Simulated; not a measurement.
Lr+, configuration [Rn] 5f14 7s2. Method: scalar-relativistic Kohn-Sham, exchange-only LDA, spin-polarised, spherical densities, point nucleus; computed with a radial shooting solver on a logarithmic mesh with Libxc functionals.

Normalised radial functions P(r) = r R(r), r in bohr:

| r | 6p | 5f |
|---|---|---|
| 0.002029 | 0.0105 | 0.0000 |
| 0.003253 | 0.0214 | 0.0000 |
| 0.005215 | 0.0422 | 0.0000 |
| 0.00836 | 0.0789 | 0.0002 |
| 0.01351 | 0.1334 | 0.0008 |
| 0.02166 | 0.1806 | 0.0043 |
| 0.03473 | 0.1475 | 0.0198 |
| 0.05567 | -0.0465 | 0.0778 |
| 0.08997 | -0.2486 | 0.2427 |
| 0.1442 | -0.0025 | 0.5049 |
| 0.2312 | 0.3449 | 0.5360 |
| 0.3707 | -0.2104 | -0.1129 |
| 0.5991 | -0.3663 | -0.9624 |
| 0.9605 | 0.6591 | -0.9974 |
| 1.54 | 0.8986 | -0.5232 |
| 2.469 | 0.3574 | -0.1657 |
| 3.99 | 0.0449 | -0.0283 |
| 6.396 | 0.0012 | -0.0019 |
| 10.25 | 0.0000 | 0.0000 |

6p: eigenvalue -36.583 eV, 4 radial nodes at r = 0.0510, 0.145, 0.327, 0.721 bohr, <r> = 1.51 bohr, 90 % of the charge inside 2.19 bohr. 5f: eigenvalue -18.324 eV, 1 radial node at r = 0.350 bohr, <r> = 0.993 bohr, 90 % of the charge inside 1.58 bohr.

The calculation behind this took 0.5 s on one thread (processor not recorded).
